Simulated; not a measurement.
Reactions of C2H6F2Ge, SMILES `[CH3][GeH]([F])[CH2]F`.

Gas-phase electronic energies from the program, PBE0-D4/def2-TZVP geometries. CCSD(T)/CBS adds triple-zeta CCSD(T) − MP2 to the extrapolated MP2 energy (def2 sets, frozen cores). This one scheme is used for every species. def2 core potentials past Kr. For Ga, Ge, In outer-core shells are correlated without core-valence functions, which leaves a few kJ/mol of doubt a bond. Scalar relativity is left out up to krypton. Each species was taken in one conformer, which may not be the lowest.

Problem. Order these by ΔE at CCSD(T)/CBS, lowest first. (Estimate.)
A. `[CH3][GeH]([F])[CH2]F` + ethanol → `CC[O][GeH]([CH3])[F]` + fluoromethane
B. `[CH3][GeH]([F])[CH2]F` → difluoromethane + `[CH3][GeH]`
C. `[CH3][GeH]([F])[CH2]F` + SiH₄ → `F[CH2][GeH]([F])[SiH3]` + CH₄
D. `[CH3][GeH]([F])[CH2]F` + `BN` → `B[NH][GeH]([CH3])[F]` + fluoromethane
E. `[CH3][GeH]([F])[CH2]F` + `[NH2][GaH2]` → `[NH2][GaH][CH2]F` + `[CH3][GeH2][F]`
F. `[CH3][GeH]([F])[CH2]F` → `[CH3][GeH2][F]` + `[CH]F`
G. `[CH3][GeH]([F])[CH2]F` + `CC(C)(C)[NH][InH2]` → `[CH3][GeH]([F])[NH]C(C)(C)C` + `F[CH2][InH2]`

Solution. A (-78.5 kJ/mol), D (-46.9 kJ/mol), C (-18.2 kJ/mol), E (+4.0 kJ/mol), G (+15.1 kJ/mol), B (+255.3 kJ/mol), F (+375.7 kJ/mol).

Largest T1 diagnostic: 0.018, for `[CH]F`.

Wall times of runs on species here: PBE0-D4/def2-TZVP relaxation (18 runs), 0.85 to 61 s each. They ran on 2 to 6 threads of various AMD EPYC, Arm Neoverse and Intel Xeon processors (where recorded), plus one NVIDIA H100 GPU for 4 of the runs. Some shared hosts and GPUs; development build.
